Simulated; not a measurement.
Minus the highest occupied eigenvalue as an estimate of the ionisation energy, Ra to Ra19+. The LB94 potential has the -1/r tail that LDA and GGA lack but no energy functional. Calculated with a radial shooting solver on a logarithmic mesh with Libxc functionals: Dirac Kohn-Sham, LB94 model potential, spin-unpolarised, spherical densities, finite nucleus; open shells fill j = l - 1/2 first; Fermi nuclear charge, rms radius 5.7211 fm.

\begin{tabular}{lrrrrrr}
species & configuration & HOMO & -e(HOMO) (eV) & <r> (bohr) & IE, NIST (eV) & kind \\ \hline
Ra & [Rn] 7s2 & 7s1/2 & 6.044 & 4.41 & 5.278 & exp. \\
Ra+ & [Rn] 7s1 & 7s1/2 & 11.440 & 4.00 & 10.147 & exp. \\
Ra2+ & [Rn] & 6p3/2 & 32.937 & 2.12 & 31 & theory \\
Ra3+ & [Hg] 6p5 & 6p3/2 & 43.552 & 2.05 & 41 & theory \\
Ra4+ & [Hg] 6p4 & 6p3/2 & 54.744 & 1.99 & 53 & theory \\
Ra5+ & [Hg] 6p3 & 6p3/2 & 66.483 & 1.93 & 64 & theory \\
Ra6+ & [Hg] 6p2 & 6p1/2 & 86.831 & 1.71 & 82 & theory \\
Ra7+ & [Hg] 6p1 & 6p1/2 & 100.56 & 1.67 & 97 & theory \\
Ra8+ & [Hg] & 6s1/2 & 131.97 & 1.52 & 124 & theory \\
Ra9+ & [Xe] 4f14 5d10 6s1 & 6s1/2 & 147.69 & 1.49 & 140 & theory \\
Ra10+ & [Xe] 4f14 5d10 & 5d5/2 & 206.92 & 0.976 & 205 & theory \\
Ra11+ & [Xe] 4f14 5d9 & 5d5/2 & 229.68 & 0.961 & 227 & theory \\
Ra12+ & [Xe] 4f14 5d8 & 5d5/2 & 253.00 & 0.947 & 250 & theory \\
Ra13+ & [Xe] 4f14 5d7 & 5d5/2 & 276.87 & 0.933 & 274 & theory \\
Ra14+ & [Xe] 4f14 5d6 & 5d5/2 & 301.25 & 0.920 & 299 & theory \\
Ra15+ & [Xe] 4f14 5d5 & 5d5/2 & 326.15 & 0.907 & 324 & theory \\
Ra16+ & [Xe] 4f14 5d4 & 5d3/2 & 358.97 & 0.875 & 356 & theory \\
Ra17+ & [Xe] 4f14 5d3 & 5d3/2 & 385.34 & 0.864 & 382 & theory \\
Ra18+ & [Xe] 4f14 5d2 & 5d3/2 & 412.21 & 0.853 & 409 & theory \\
Ra19+ & [Xe] 4f14 5d1 & 5d3/2 & 439.58 & 0.843 & 435 & theory \\
\end{tabular}

Reference values: NIST Atomic Spectra Database (exp. = measured, semi-emp. = semi-empirical, theory = theoretical value adopted there). Spin polarisation and multiplet splitting are left out.

Beside tabulated values, note that spin-unpolarised runs miss the spin-polarisation part of the exchange energy of open shells.

Cost: 20 timed runs behind this took 0.22 to 6.7 s of wall time each (median 0.24 s), on one thread (processor not recorded).
